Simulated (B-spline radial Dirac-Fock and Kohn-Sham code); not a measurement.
## Compton profile of Mt⁸⁴⁺

System: meitnerium as Mt⁸⁴⁺, configuration [Ar] 3d7 (predicted ground configuration).

Calculated with a radial atomic solver, using the impulse approximation on Dirac-Fock densities. pz is in atomic units of momentum; subshell profiles are per electron, for a selection of subshells; open shells are spread over both j values by their weights.

```
 pz   J total   J 2s1/2   J 3s1/2   J 3p3/2   J 3d5/2
  7    0.4600    0.0185    0.0276    0.0271    0.0193
 10    0.4156    0.0169    0.0177    0.0234    0.0189
 15    0.3229    0.0137   0.00698    0.0141    0.0170
 20    0.2351    0.0103   0.00372   0.00630    0.0132
 30    0.1234   0.00481   0.00324   0.00157   0.00552
 40   0.06986   0.00190   0.00178   0.00144   0.00183
 60   0.02673  0.000498  0.000233  0.000702  0.000197
100  0.007321  0.000404  9.99e-05  7.96e-05  5.10e-06
```

Question: What is the peak value J(0), and which subshell contributes most to it?

Answer: J(0) = 0.5031. The 3p3/2 subshell gives the largest part, 23 %.

Mean momentum ⟨p⟩ by subshell (a.u.): 1s1/2 163, 2s1/2 57.8, 2p1/2 73.6, 2p3/2 51.0, 3s1/2 28.3, 3p1/2 33.4, 3p3/2 26.9, 3d3/2 31.9, 3d5/2 30.3.
